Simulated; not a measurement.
`C[N](C)[Sc]([F])[F]`. Charge 0, multiplicity 1.

Cartesian coordinates in Å:
```
C -1.1033 0.2402 0.8850
N 0.0012 0.0059 -0.0147
C 1.0056 -0.8515 0.5688
Sc 0.1226 0.7658 -1.8216
F 1.6275 0.3487 -2.8265
F -1.2764 1.8457 -2.3917
H -0.7735 0.7216 1.8175
H -1.6058 -0.6974 1.1655
H -1.8522 0.8914 0.4235
H 1.8327 -1.0160 -0.1288
H 0.5946 -1.8366 0.8353
H 1.4271 -0.4179 1.4877
```

Q: List the harmonic frequencies (cm⁻¹, unscaled) at PBE0-D4/def2-TZVP. (An estimate is asked.)

A: Computed: 73, 75, 81, 146, 170, 221, 255, 303, 315, 554, 647, 705, 997, 1086, 1100, 1155, 1205, 1287, 1437, 1464, 1468, 1477, 1494, 1513, 2972, 2977, 3013, 3021, 3088, 3089.

Q: Is this a minimum?

A: Yes, all 30 modes are real.

Q: Give the ideal-gas thermochemistry at 298.15 K and 1 bar (rigid rotor, harmonic oscillator; point group C2v, symmetry number 2).

A: Zero-point energy 223.6 kJ/mol; H(298) − E = 249.4 kJ/mol; entropy 386.7 J/(mol·K), of which translation 169.3, rotation 112.3, vibration 105.1; G(298) − E = 134.1 kJ/mol. Modes under 100 cm⁻¹ are hindered rotations or soft bends, so the harmonic entropy is rough.

Q: And at 400, 500, 600, 800 and 1000 K?

A: 
| T (K) | H − E (kJ/mol) | S (J/mol/K) | G − E (kJ/mol) |
| --- | --- | --- | --- |
| 400 | 262.9 | 425.7 | 92.7 |
| 500 | 278.2 | 459.6 | 48.4 |
| 600 | 295.0 | 490.3 | 0.9 |
| 800 | 332.8 | 544.4 | -102.7 |
| 1000 | 374.7 | 591.1 | -216.4 |

Q: Rotational constants (cm⁻¹)?

A: 0.1081, 0.06111, 0.03962.

Wall-clock times of runs on this molecule (12 atoms): PBE0-D4/def2-TZVP relaxation, 27 s; PBE0-D4/def2-TZVP vibrational analysis, 3.9 min. They ran on 4 threads of Arm Neoverse V2. The hosts were shared with other jobs. The program was a development build.
